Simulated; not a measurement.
All-electron atom: Ir3+ in [Xe] 4f14 5d6. Calculated with a radial shooting solver on a logarithmic mesh with Libxc functionals: scalar-relativistic Kohn-Sham, revPBE, spin-unpolarised, spherical densities, finite nucleus; Fermi nuclear charge, rms radius 5.4032 fm.

X-ray form factor f0, the Fourier transform of the density (f0(0) = 74):

sin(theta)/lambda (1/angstrom)  f0 (electrons)
0.05                                    73.323
0.1                                     71.409
0.15                                    68.561
0.2                                     65.153
0.25                                    61.522
0.3                                     57.916
0.4                                     51.285
0.5                                     45.657
0.6                                     40.913
0.8                                     33.260
1                                       27.304
1.25                                    21.847
1.5                                     18.276
2                                       14.351

Timing: the run behind this took 0.15 s of wall time on one thread (processor not recorded).
